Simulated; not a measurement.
Two structures of CH6Cl3Si2, doublet, reached by relaxing down either side of one saddle point (PBE0-D4/def2-TZVP). Energies are electronic, without zero-point energy. Program: an electronic-structure code. Basis: def2-TZVPP and def2-QZVPP. Cores are frozen in the correlated methods; orbitals are unrestricted. Extrapolation: Hartree–Fock as exp(−7.88 √X), correlation as X^−2.97. First:

| atom | x (Å) | y (Å) | z (Å) |
| --- | --- | --- | --- |
| H1 | -0.7981 | -0.7254 | 0.8859 |
| Si2 | -0.0641 | -1.5984 | -0.0818 |
| C3 | 0.4201 | -0.6325 | -1.6046 |
| Si4 | -0.5506 | 1.8374 | 1.7600 |
| Cl5 | 1.4672 | 1.5533 | 1.5541 |
| Cl6 | -0.8669 | 3.3487 | 3.1033 |
| Cl7 | -1.3342 | 2.3873 | -0.0485 |
| H8 | 1.1300 | -2.1377 | 0.6208 |
| H9 | -0.9639 | -2.7311 | -0.4297 |
| H10 | -0.4630 | -0.2279 | -2.1035 |
| H11 | 1.0748 | 0.2013 | -1.3434 |
| H12 | 0.9488 | -1.2749 | -2.3127 |

Second:

| atom | x (Å) | y (Å) | z (Å) |
| --- | --- | --- | --- |
| H1 | -1.1677 | 0.4101 | 2.2912 |
| Si2 | -0.0896 | -1.5600 | -0.2681 |
| C3 | 0.6183 | -0.7011 | -1.7724 |
| Si4 | -0.5545 | 1.6158 | 1.7225 |
| Cl5 | 1.4480 | 1.3469 | 1.4856 |
| Cl6 | -0.8492 | 3.1798 | 2.9886 |
| Cl7 | -1.4014 | 2.0660 | -0.0701 |
| H8 | 0.9400 | -2.3333 | 0.4810 |
| H9 | -1.2356 | -2.4479 | -0.6136 |
| H10 | -0.1551 | -0.1289 | -2.2879 |
| H11 | 1.4160 | -0.0145 | -1.4831 |
| H12 | 1.0307 | -1.4326 | -2.4738 |

**Question.** Which bonds change from the first to the second?

**Answer.** SiCl₃ ([Cl][Si]([Cl])[Cl]) + CH₆Si ([CH3][SiH3]) → SiHCl₃ ([Cl][SiH]([Cl])[Cl]) + CH₅Si ([CH3][SiH2]); bonds formed: H1–Si4; bonds broken: H1–Si2.

**Question.** Give the saddle point's structure and its height above each. (An estimate is asked for; the value comes from the calculation.)

**Answer.** By the calculation: 0.442 eV above the first and 0.437 eV above the second (CCSD(T) at an estimated basis limit (MP2 extrapolated from triple and quadruple zeta, plus CCSD(T) − MP2 in triple zeta)).
H1  (-0.238, 0.030, 1.005)
Si2  (-0.014, -1.485, -0.035)
C3  (0.273, -0.761, -1.734)
Si4  (-0.255, 1.635, 1.514)
Cl5  (1.558, 2.088, 2.350)
Cl6  (-1.744, 2.122, 2.832)
Cl7  (-0.485, 2.766, -0.182)
H8  (1.156, -2.256, 0.467)
H9  (-1.247, -2.316, 0.035)
H10  (-0.584, -0.158, -2.042)
H11  (1.155, -0.117, -1.732)
H12  (0.425, -1.547, -2.478)
(Å)

The T1 diagnostic stays at or below 0.012. ⟨S²⟩ of the unrestricted Hartree–Fock references: 0.75 to 0.78 (a pure state has 0.75).

Radical steps of this kind take place in plasma deposition and etching.

Labels in which every atom is bracketed show which atoms are joined, not bond orders.

For scale, one of the runs: CCSD(T)/def2-TZVPP, 325 basis functions, launched by `dft run in.yaml --threads 4 --pin off --events-out ev --progress --plain --max-ram 66560MiB --backend cuda --devices 0, --max-vram 37GiB`. Hardware: 4 CPU threads of an AMD EPYC 7R13 and a share of one NVIDIA H100, shared host. Wall time 22 s; peak host memory 0.86 GiB.
